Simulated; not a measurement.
Basis sets compared for cis-MnCl2(en)2 (C₄H₁₆Cl₂MnN₄). The state is a sextet with charge 0. Geometry PBE-D4/def2-SVP. The program on 2 threads of AMD EPYC 7R13 on a shared host and a share (18 GiB) of an NVIDIA H100 80GB HBM3; times are rough, and most runs start from earlier orbitals.

```xyz
27

C    -0.153    2.847    0.326
C    -0.320    2.709   -1.193
C    -0.049   -2.660    1.338
C    -0.992   -2.688    0.129
Cl    2.647    0.908    0.903
Cl    1.020   -1.414   -2.354
Mn    0.792   -0.107   -0.311
N    -0.355    1.554    1.000
N     0.633    1.714   -1.685
N     1.183   -1.967    0.961
N    -1.283   -1.325   -0.347
H    -1.299    1.462    1.393
H     0.345    1.446    1.749
H    -0.823    3.649    0.708
H     0.893    3.155    0.535
H    -1.346    2.350   -1.426
H    -0.214    3.713   -1.669
H     1.603    2.056   -1.642
H     0.451    1.372   -2.636
H     1.750   -2.521    0.304
H     1.780   -1.685    1.747
H     0.110   -3.701    1.706
H    -0.522   -2.094    2.170
H    -0.477   -3.212   -0.703
H    -1.908   -3.269    0.377
H    -2.184   -0.975   -0.001
H    -1.280   -1.316   -1.379
```

Single mean-field runs in def2-TZVP are fitted with def2-universal-jkfit. Another isomer (sextet) lies 0.32 eV lower at PBE0-D4/def2-TZVP; other spin states weren't run for this one.

Binding counts from free atoms (C triplet, Cl doublet, Mn sextet, N quartet, H doublet) in the same basis, without a counterpoise term.

```json
{"level": "PBE-D4/def2-SVP", "functions": "259", "energy (Eh)": "-2450.8722", "HOMO (eV)": "-3.13", "LUMO (eV)": "-0.76", "binding per atom (eV)": "3.90", "wall time": "6 s"}
{"level": "PBE0-D4/def2-SVP", "functions": "259", "energy (Eh)": "-2451.0407", "HOMO (eV)": "-5.27", "LUMO (eV)": "0.50", "binding per atom (eV)": "3.83", "wall time": "5.5 s"}
```

Q: Estimate the rows for PBE-D4/def2-TZVP (with forces), PBE0-D4/def2-TZVP.

A: 
```csv
level,functions,energy (Eh),HOMO (eV),LUMO (eV),binding per atom (eV),wall time
PBE-D4/def2-TZVP (with forces),463,-2451.7676,-3.55,-1.40,3.85,6 s
PBE0-D4/def2-TZVP,463,-2451.9168,-5.58,0.07,3.78,4.7 s
```
